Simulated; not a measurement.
The numbers below are computed, except where a source is named.
All-electron atom: the actinium ion Ac2+ in [Rn] 7s1. Level of theory: scalar-relativistic Kohn-Sham, LDA (Slater exchange, Perdew-Wang correlation), spin-polarised, spherical densities, finite nucleus; open shells are filled with parallel spins first (spin-orbit coupling, left out, can overturn this in heavy ions); Fermi nuclear charge, rms radius 5.6697 fm (a radial shooting solver on a logarithmic mesh with Libxc functionals).

Normalised radial functions P(r) = r R(r), r in bohr:

r           6p up  6p down
0.002735   0.0091   0.0091
0.003736   0.0148   0.0148
0.005145   0.0241   0.0242
0.007029   0.0381   0.0383
0.009602   0.0584   0.0587
0.01322    0.0867   0.0871
0.01807    0.1188   0.1195
0.02468    0.1466   0.1473
0.03399    0.1504   0.1512
0.04643    0.1033   0.1039
0.06343   -0.0088  -0.0089
0.08735   -0.1535  -0.1543
0.1193    -0.2100  -0.2111
0.1643    -0.0626  -0.0629
0.2245     0.2064   0.2075
0.3067     0.2838   0.2853
0.4224    -0.0373  -0.0375
0.5771    -0.4149  -0.4170
0.7884    -0.3194  -0.3209
1.086      0.2795   0.2813
1.483      0.7813   0.7854
2.026      0.7951   0.7970
2.791      0.4582   0.4535
3.812      0.1566   0.1511
5.25       0.0266   0.0251
7.172      0.0020   0.0019
9.798      0.0000   0.0000

6p up: eigenvalue -34.093 eV, 4 radial nodes at r = 0.0622, 0.177, 0.411, 0.950 bohr, <r> = 1.95 bohr, 90 % of the charge inside 2.80 bohr. 6p down: eigenvalue -33.934 eV, 4 radial nodes at r = 0.0622, 0.177, 0.411, 0.950 bohr, <r> = 1.94 bohr, 90 % of the charge inside 2.78 bohr.

Cost: the calculation behind this took 12 s of wall time on one thread (processor not recorded).
